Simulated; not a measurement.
# Ligand exchange: GaH2Cl + SiH3(SH) → GaH2(SH) + SiH3Cl

Species: GaH2Cl `[Cl][GaH2]`, singlet; SiH3(SH) (sulfanylsilane), singlet; GaH2(SH), singlet; SiH3Cl (chlorosilane) `[SiH3]Cl`, singlet. The partners trade Cl for SH: Ga–Cl and Si–SH bonds give way to Ga–SH and Si–Cl.

Shapes, held fixed at every level: PBE0-D4/def2-TZVP. Programs: an electronic-structure code. The zero-point and thermal change to 298 K, harmonic and unscaled (PBE0-D4/def2-TZVP), is +0.8 kJ/mol.

```
                level                    kind  ΔH(298 K) (kJ/mol)  less CCSD(T)/def2-TZVPP core time (sum over the molecules)
     SPW92/def2-TZVPP                     LDA               -13.1                     -2.1                              7.6 s
 r2SCAN-D4/def2-TZVPP                meta-GGA               -11.0                      0.0                               22 s
  B3LYP-D4/def2-TZVPP           global hybrid               -10.5                     +0.5                               15 s
r2SCAN0-D4/def2-TZVPP           global hybrid               -10.0                     +1.0                               22 s
   wB97M-V/def2-TZVPP  range-separated hybrid               -10.3                     +0.7                               43 s
    B2PLYP/def2-TZVPP           double hybrid               -11.1                     -0.1                               17 s
     CCSD(T)/def2-SVP   coupled cluster or CI                -7.8                     +3.2                              5.8 s
   CCSD(T)/def2-TZVPP   coupled cluster or CI               -11.0                      0.0                               47 s
```

The highest level, CCSD(T)/def2-TZVPP, gives ΔH(298 K) = -11.0 kJ/mol; the levels span -13.1 to -7.8. The column of differences is taken from that level and isn't an error. No measured value is set beside it here. Relativity is left out for Ga. Outer-core shells of Ga are correlated in most correlated rows, in sets that cover them unevenly. Core time is wall time times threads, on shared x86 and Arm servers, and rough.

Cost: 36 timed runs behind this (inputs of 4 to 6 atoms) took 0.3 to 30 s of wall time each (median 2.4 s), on 2 to 4 threads of Arm Neoverse V2 (where recorded). For example: CCSD(T)/def2-SVP single point (4 runs), 0.35 to 0.91 s each; B3LYP-D4/def2-TZVPP single point (4 runs), 0.8 to 2.4 s each; r2SCAN0-D4/def2-TZVPP single point (4 runs), 1.3 to 3.2 s each; CCSD(T)/def2-TZVPP single point (4 runs), 1.4 to 10 s each; wB97M-V/def2-TZVPP single point (4 runs), 2.2 to 6.5 s each; PBE0-D4/def2-TZVP vibrational analysis (4 runs), 6 to 30 s each. Each time covers all that its run computed. Some hosts were shared, so the times are rough. The program was a development build.
